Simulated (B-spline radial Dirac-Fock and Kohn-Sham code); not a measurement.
# No¹⁸⁺: scattering cross sections and density moments

System: No¹⁸⁺ in the configuration [Xe] 4f14 5d10 5f4 6s2.

Calculated with a radial finite-basis atomic code, using configuration-average Dirac-Fock orbitals.

```
Sum of ⟨r⟩                          : 28.74 bohr
Sum of ⟨r²⟩                         : 16.94 bohr²
Sum of ⟨1/r⟩                        : 943.02 per bohr
Langevin diamagnetic susceptibility : -13.4 × 10⁻⁶ cm³/mol
Lamb shielding (α²/3)Σ⟨1/r⟩         : 16740 ppm
```

Coherent scattering is the Thomson cross section weighted by f₀², without anomalous dispersion; incoherent scattering is Klein-Nishina weighted by S. The Lamb formula is the non-relativistic shielding expression. Electron correlation is left out. A dash stands where the photon energy is too low for the impulse approximation behind that column.

| hν (keV) | coherent (b) | incoherent (b) | incoherent per electron (b) |
| --- | --- | --- | --- |
| 1 | 4649 | – | – |
| 2 | 4520 | 0.9374 | 0.0112 |
| 5 | 3804 | 4.259 | 0.0507 |
| 8.0478 | 2988 | 7.743 | 0.0922 |
| 17.4793 | 1526 | 16.49 | 0.196 |
| 100 | 129.8 | 32.30 | 0.385 |
| 200 | 39.73 | 30.38 | 0.362 |
| 500 | 7.533 | 23.33 | 0.278 |

Incoherent scattering overtakes coherent scattering between 200 and 500 keV.
